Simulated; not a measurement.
The same redistribution along the group B, Al, Ga, In.

Computed with an electronic-structure code on PBE0-D4/def2-TZVP structures; ΔE is electronic, products minus reactants. CCSD(T)/CBS is the MP2 limit (def2-TZVPP, def2-QZVPP) plus CCSD(T) − MP2 in def2-TZVPP, frozen cores. This one scheme is used for every species. Functionals use def2-TZVPP. Elements past krypton have def2 core potentials. For Ga, In outer-core shells are correlated without core-valence functions, which leaves a few kJ/mol of doubt a bond. Scalar relativity is left out up to krypton. Each species was taken in one conformer, which may not be the lowest.

```json
{"reaction": "`OB(O)Cl` + `C=C[SiH2]N` → `OBO` + `C=C[SiH](N)Cl`", "CCSD(T)/CBS(def2) (kcal/mol)": "?"}
{"reaction": "`[OH][Al]([OH])[Cl]` + `C=C[SiH2]N` → `[OH][AlH][OH]` + `C=C[SiH](N)Cl`", "CCSD(T)/CBS(def2) (kcal/mol)": "9.6"}
{"reaction": "`[OH][Ga]([OH])[Cl]` + `C=C[SiH2]N` → `[OH][GaH][OH]` + `C=C[SiH](N)Cl`", "CCSD(T)/CBS(def2) (kcal/mol)": "-2.8"}
{"reaction": "`[OH][In]([OH])[Cl]` + `C=C[SiH2]N` → `[OH][InH][OH]` + `C=C[SiH](N)Cl`", "CCSD(T)/CBS(def2) (kcal/mol)": "-3.7"}
```

Q: Fill in the missing values. (An estimate is asked.)

A: the program gave: `OB(O)Cl` + `C=C[SiH2]N` → `OBO` + `C=C[SiH](N)Cl`: -9.8 kcal/mol.

Largest T1 diagnostic: 0.017, for `[OH][InH][OH]`.

Wall times of runs on species here (6 to 11 atoms): PBE0-D4/def2-TZVPP single point (10 runs), 0.45 to 10 s each; PBE0-D4/def2-TZVP vibrational analysis (8 runs), 11 s to 5.3 min each. They ran on 2 to 4 threads of various AMD EPYC, Arm Neoverse and Intel Xeon processors (where recorded). Some hosts were shared, and the program was a development build.
